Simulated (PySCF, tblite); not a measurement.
Isomers of C7H7NP2, one GFN2-xTB conformer each. Single-point energies are computed at PBE0/pcSseg-1 (PySCF, gas phase, no added dispersion term), electronic only.

**Question.** Rank them by PBE0/pcSseg-1 energy, lowest first (kJ/mol).
A. `[CH2:1]=[CH:2]/[P:3]=[P:4]/[c:5]1[cH:6][cH:7][n:8][cH:9][cH:10]1` with C1–C2–P3–P4 177°, P3–P4–C5–C6 33°
B. `Cc1cpc(C)c(C#N)p1`

**Answer.** B (0.0), A (14.7).

As drawn, the lower has a C≡N group, which the higher lacks; the higher has a C=C bond outside aromatic rings, which the lower lacks. GFN2-xTB itself gives, in the same order: 42.2, 0.0. GFN2-xTB puts C=C/P=P/c1ccncc1 lowest instead.

**Question.** Which frontier levels, dipoles and rotational constants go with these structures?

**Answer.** 
| SMILES | HOMO (eV, PBE0/pcSseg-1) | LUMO (eV) | dipole (D) | A, B, C (MHz) |
| --- | --- | --- | --- | --- |
| Cc1cpc(C)c(C#N)p1 | -7.34 | -2.92 | 4.44 | 1447, 904.0, 560.2 |
| C=C/P=P/c1ccncc1 | -6.95 | -3.09 | 2.54 | 3551, 465.0, 418.7 |

**Question.** What happens when harmonic zero-point energies from GFN2-xTB frequencies are added?

**Answer.** 
```
           SMILES  ZPE (kJ/mol)  electronic (kJ/mol)  with ZPE (kJ/mol)
Cc1cpc(C)c(C#N)p1         312.1                  0.0                0.0
 C=C/P=P/c1ccncc1         313.5                 14.7               16.1
```

The zero-point energies span 1.4 kJ/mol. The order is unchanged.

Wall times with 17 atoms in the input: PBE0/pcSseg-1 NMR shielding in PySCF (2 runs), 68 to 75 s each. They ran on one thread of Arm Neoverse V1 or Intel Xeon Platinum 8488C. The times give a sense of scale. The hosts were shared, so the times are rough.
